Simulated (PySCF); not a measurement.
# J couplings in (CF3CO)2O

Bonds (- single, = double, # triple, : aromatic): O1=C2 1.181 Å, C2-O3 1.367 Å, O3-C4 1.366 Å, C4=O5 1.181 Å, C4-C6 1.540 Å, C6-F7 1.328 Å, C6-F8 1.317 Å, C6-F9 1.328 Å, C2-C10 1.540 Å, C10-F11 1.327 Å, C10-F12 1.328 Å, C10-F13 1.316 Å.

Couplings: B3LYP/pcJ-1 in PySCF 2.14.0 with density-fitted response routines, geometry PBE0-D3(BJ)/def2-SVP; gas phase, one conformer, non-relativistic. Couplings are averaged over pairs made equivalent by symmetry, fast rotation or ring inversion, so a value needn't be that of the named pair in this geometry, while other rotamers aren't included; one pair stands for each set, and the list holds those of at least 0.8 Hz over up to four bonds, among pairs with at least one F atom (others weren't computed). One-bond C–F couplings come out tens of Hz too large with common functionals.

Isotopes: ¹³C, ¹⁹F.

```tsv
pair	bonds	J (Hz)
C6, F7	1	?
C2, F11	2	?
F7, F8	2	65.8
```

Estimate the withheld couplings, with signs.

Results:


- ¹J(C6,F7) = -355.4 Hz (bond length 1.328 Å)
- ²J(C2,F11) = 52.0 Hz (mean over equivalent pairs that range from 49.3 to 54.4 Hz in this conformer)

The B3LYP/pcJ-1 indirect spin-spin coupling run behind this (13 atoms in its input) took 86 s of wall time on 2 threads of Intel Xeon Platinum 8488C, with a peak memory of 1.7 GiB. The host was shared, so the time is rough.
